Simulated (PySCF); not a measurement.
The PySCF input:
```python
from pyscf import gto, scf, cc

mol = gto.Mole()
mol.atom = '''
    C     0.63730514    1.87005301   -0.01394368
    C     0.72008503    0.40256805   -0.00712874
    C    -0.68096714   -0.25971025    0.00613129
    C    -0.57877676   -1.77827076    0.01306639
    H    -1.57081445   -2.22475477    0.02234213
    H     0.52181633    2.41306263    0.90408459
    H     0.50879020    2.40378407   -0.93567471
    H    -0.03936084   -2.12196574    0.89313671
    H    -0.05185183   -2.13086312   -0.87104236
    H     1.24572605    0.04709417   -0.89755459
    H     1.25830682    0.05605550    0.87930497
    H    -1.23549347    0.07042266   -0.87419063
    H    -1.22299644    0.07932434    0.89084235
'''
mol.basis = '3-21g'
mol.spin = 1
mol.verbose = 4
mol.build()

mf = scf.UHF(mol)
mf.kernel()

mycc = cc.CCSD(mf, frozen=3)
mycc.kernel()
et = mycc.ccsd_t()
print('E(CCSD(T)) = %.10f' % (mycc.e_tot + et))
```

Task: Predict the SCF-reference <S^2> from CCSD(T)/3-21G run with PySCF.

Result: 0.763

Task: What number of basis functions does CCSD(T)/3-21G give?

Result: 54

Task: What nuclear repulsion energy does CCSD(T)/3-21G give?

Result: 123.6948 Eh

Task: Estimate the MP2 correlation energy that CCSD(T)/3-21G returns for this input.

Result: -0.3469 Eh

The <S^2> and the correlation energy belong to the state on which the SCF converged, which isn't shown to be the lowest. With four carbons, `frozen=3` leaves one carbon 1s orbital of each spin correlated, so the correlation energy isn't the usual frozen-core value.
